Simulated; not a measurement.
**Tl(NC)3 in a box, plane waves**

DFT PBE, spin-orbit coupling, plane waves, PAW, molecule in a box. The geometry was relaxed with Gaussian bases (PBE; Tl def2-SVP with ECP60, N def2-SVP, C def2-SVP).

```yaml
crystal:
  lattice:
    - [14.0, 0.0, 0.0]
    - [0.0, 14.77, 0.0]
    - [0.0, 0.0, 9.0]
  atoms:
    - { symbol: Tl, position: [0.44043, 0.50003724, 0.5] }
    - { symbol: "N", position: [0.59307286, 0.50003588, 0.5] }
    - { symbol: C, position: [0.67842857, 0.50003453, 0.5] }
    - { symbol: "N", position: [0.36411071, 0.6253392, 0.5] }
    - { symbol: C, position: [0.32143357, 0.69540623, 0.5] }
    - { symbol: "N", position: [0.36410714, 0.37473798, 0.5] }
    - { symbol: C, position: [0.32142857, 0.30467163, 0.5] }
basis:
  ecutwfc: 420
  ecutrho_ratio: 4
kpoints:
  mp_grid: { grid: [1, 1, 1] }
hamiltonian:
  xc: pbe
scf:
  occupations: { method: gaussian, width: 0.01 }
output:
  forces: true
  eigenvalues: true
  populations: true
  write_density: true
  write_potential: true
  elf: true
  volumetric_format: npy
magnetization:
  noncollinear: true
  spin_orbit: true
```

Command:
```sh
dft run input.yaml --threads 2 --pin off --max-ram 5120MiB --backend cpu --events-out ev --progress --plain --runs-dir out
```
It took 30 s on 2 threads of Arm Neoverse V1, with other jobs on the host, peak memory 2.3 GiB.

(1) How does the SCF go?

(2) Which levels lie next to the highest filled one (eV, counted from it)?

(3) What forces are left at this geometry, relaxed with Gaussian bases (eV/Å)?

## Answers

(1) 
```
SCF iter   1: F=—  HF=-13383.738436 eV  |F-HF|=—  |Δ(HF+E_count)|=         —  Δρ=2.99e-2
preconditioner: auto → Resta (q_TF=auto, 1.439 Å⁻¹)  ε∞=1.3  [insulator: Δε(μ)=4.707 eV  Ē_g=9.731 eV  σ=0.010 eV  W_gap=1.00  n_s
spin=Noncollinear: Resta preconditioning applied to the charge; magnetization (m_x, m_y, m_z) channels mix plain (no charge-respon
SCF iter   2: F=—  HF=-13377.137937 eV  |F-HF|=—  |Δ(HF+E_count)|=    6.60e0  Δρ=1.29e-2
SCF iter   3: F=—  HF=-13376.376896 eV  |F-HF|=—  |Δ(HF+E_count)|=   7.61e-1  Δρ=5.33e-3
...
SCF iter   6: F=—  HF=-13376.275690 eV  |F-HF|=—  |Δ(HF+E_count)|=   3.73e-3  Δρ=2.08e-4
SCF iter   7: F=—  HF=-13376.275780 eV  |F-HF|=—  |Δ(HF+E_count)|=   8.98e-5  Δρ=7.29e-5
SCF iter   8: F=—  HF=-13376.275764 eV  |F-HF|=—  |Δ(HF+E_count)|=   1.54e-5  Δρ=2.27e-5
SCF iter   9: F=—  HF=-13376.275783 eV  |F-HF|=—  |Δ(HF+E_count)|=   1.86e-5  Δρ=5.80e-6
SCF iter  10: F=-13376.275783 eV  HF=-13376.275783 eV  |F-HF|=8.34e-9  |Δ(HF+E_count)|=   5.76e-8  Δρ=2.42e-6
```

(2) Filled: -1.56, -1.56, -1.56, -1.56, -0.65, -0.65, -0.04, -0.04, 0.00, 0.00. Empty: 2.44, 2.44, 3.86, 3.86, 6.09, 6.09, 6.16, 6.16.

(3) 
```
Tl  -0.01  0.00  0.00
N    0.47  0.00  0.00
C   -0.90  0.00  0.00
N   -0.22  0.39  0.00
C    0.45 -0.77  0.00
N   -0.22 -0.39  0.00
C    0.45  0.77  0.00
```
